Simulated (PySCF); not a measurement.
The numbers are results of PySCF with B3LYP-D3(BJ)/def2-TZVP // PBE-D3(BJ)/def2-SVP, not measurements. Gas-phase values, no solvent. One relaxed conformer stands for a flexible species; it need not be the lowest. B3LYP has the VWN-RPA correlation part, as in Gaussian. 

Reference species: [Zr(N(CH3)2)(Br)3] (neutral, multiplicity 1).

* **LUMO**: -2.48 eV
* **HOMO–LUMO gap**: 4.70 eV
* **HOMO**: -7.18 eV
* **coordination number**: 5

Changed species: [Zr(N(CH3)2)3(Br)] (1 of 4 N(CH3)2 replaced by Br; the reference has 3 of 4 N(CH3)2 replaced by Br).

Predict the effect on the LUMO, HOMO–LUMO gap, HOMO and coordination number.

the LUMO rises by 1.90 eV, to -0.58 eV; the HOMO–LUMO gap goes up by 1.02 eV, to 5.72 eV; the HOMO goes up by 0.89 eV, to -6.29 eV; the coordination number rises by 2, to 7.
